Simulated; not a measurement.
The copper ion Cu4+, 25 electrons, occupied as [Ar] 3d7 (the NIST ground configuration). All-electron calculation, Dirac Kohn-Sham, PBE, spin-unpolarised, spherical densities, finite nucleus; open shells fill j = l - 1/2 first; Fermi nuclear charge, rms radius 3.8823 fm. Program: a radial shooting solver on a logarithmic mesh with Libxc functionals.

Unscreened Slater integrals over Kohn-Sham orbitals (cm^-1). Large and small components are both included. Empty in this configuration: 4s1/2.

| integral | value |
|---|---|
| F0(3d5/2,3d5/2) | 250070 |
| F2(3d5/2,3d5/2) | 118010 |
| F4(3d5/2,3d5/2) | 73878 |
| F0(3d5/2,3d3/2) | 250630 |
| F2(3d5/2,3d3/2) | 118250 |
| G2(3d5/2,3d3/2) | 118120 |
| G4(3d5/2,3d3/2) | 73946 |
| F0(3d5/2,3p3/2) | 259580 |
| F2(3d5/2,3p3/2) | 124180 |
| G1(3d5/2,3p3/2) | 152400 |
| G3(3d5/2,3p3/2) | 93417 |
| F0(3d5/2,3p1/2) | 261200 |
| G3(3d5/2,3p1/2) | 94048 |
| F0(3d5/2,4s1/2) | 129360 |
| G2(3d5/2,4s1/2) | 14556 |
| F0(3d3/2,3d3/2) | 251200 |
| F2(3d3/2,3d3/2) | 118500 |
| F0(3d3/2,3p3/2) | 260180 |
| F2(3d3/2,3p3/2) | 124410 |
| G1(3d3/2,3p3/2) | 152550 |
| G3(3d3/2,3p3/2) | 93524 |
| F0(3d3/2,3p1/2) | 261810 |
| G1(3d3/2,3p1/2) | 153960 |
| F0(3d3/2,4s1/2) | 129440 |
| G2(3d3/2,4s1/2) | 14438 |
| F0(3p3/2,3p3/2) | 271900 |
| F2(3p3/2,3p3/2) | 136290 |
| F0(3p3/2,3p1/2) | 273640 |
| G2(3p3/2,3p1/2) | 136990 |
| F0(3p3/2,4s1/2) | 131010 |
| G1(3p3/2,4s1/2) | 10132 |
| F0(3p1/2,3p1/2) | 275420 |
| F0(3p1/2,4s1/2) | 131210 |
| G1(3p1/2,4s1/2) | 10042 |
| F0(4s1/2,4s1/2) | 103580 |

The calculation behind this took 0.13 s (wall time) on one thread (processor not recorded).
